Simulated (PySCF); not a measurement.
Be(OH)(OMe) (CH4BeO2), SMILES C[O][Be][OH].

Geometry optimised at PBE0-D3(BJ)/def2-SVP. One conformer was computed; it need not be the lowest.

The numbers are results of PBE0-D3(BJ)/def2-SVP (PySCF), not measurements.

No scaling factor is applied to the harmonic values.

A small imaginary wavenumber (i) marks a very flat motion, where grid noise or a shallow saddle decides the sign.

| mode | ν (cm⁻¹) | IR (km/mol) | Raman (Å⁴/amu) | depolarisation | moving atoms (share of kinetic energy) |
|---|---|---|---|---|---|
| 1 | 26i | 38.7 | 0.2 | 0.75 | O 50 %, H 41 %, C 8 % |
| 2 | 35 | 94.8 | 0.6 | 0.75 | H 79 %, O 15 % |
| 3 | 56 | 6.7 | 0.2 | 0.56 | O 61 %, H 21 %, C 17 % |
| 4 | 315 | 125.1 | 1.4 | 0.66 | H 69 %, Be 23 % |
| 5 | 399 | 97.2 | 0.2 | 0.75 | Be 80 %, O 19 % |
| 6 | 453 | 216.3 | 2.0 | 0.39 | Be 56 %, O 24 %, H 20 % |
| 7 | 637 | 1.2 | 8.6 | 0.20 | O 58 %, C 27 %, H 13 % |
| 8 | 1191 | 0.1 | 1.4 | 0.75 | H 76 %, C 19 % |
| 9 | 1197 | 0.4 | 1.1 | 0.75 | H 75 %, C 20 % |
| 10 | 1262 | 35.0 | 2.9 | 0.03 | O 46 %, C 30 %, Be 15 % |
| 11 | 1475 | 7.3 | 22.5 | 0.75 | H 96 % |
| 12 | 1478 | 2.1 | 23.6 | 0.75 | H 97 % |
| 13 | 1479 | 109.9 | 18.0 | 0.53 | H 82 %, C 17 % |
| 14 | 1733 | 736.8 | 2.2 | 0.08 | Be 65 %, O 30 % |
| 15 | 3002 | 103.6 | 181.1 | 0.00 | H 97 % |
| 16 | 3078 | 50.8 | 106.0 | 0.75 | H 90 %, C 10 % |
| 17 | 3087 | 45.5 | 113.6 | 0.73 | H 90 %, C 10 % |
| 18 | 4071 | 172.0 | 94.2 | 0.25 | H 94 % |
